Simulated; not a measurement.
The numbers are results of PBE-D3(BJ)/def2-SVP, not measurements. Isolated molecules, 0 K electronic values unless said otherwise. One relaxed conformer stands for a flexible species; it need not be the lowest.  In the def2 sets, heavy atoms carry core potentials.

Reference species: Zr6O4(OH)4(CH3CO2)12 (neutral, multiplicity 1).

* **HOMO**: -5.92 eV
* **vertical ionisation energy (Delta-SCF)**: 7.36 eV
* **HOMO–LUMO gap**: 4.06 eV

After one change: the HOMO falls by 0.04 eV; the vertical ionisation energy (Delta-SCF) falls by 0.04 eV; the HOMO–LUMO gap decreases by 0.73 eV.

**Question.** Name the change that produced these shifts. The new species is one of these.
(A) Hf6O4(OH)4(CF3CO2)12
(B) Hf6O4(OH)4(CH3CO2)12
(C) Zr6O4(OH)4(CF3CO2)12
(D) Zr6O4(OH)4(CH2=CHCO2)12

**Answer.** D, Zr6O4(OH)4(CH2=CHCO2)12
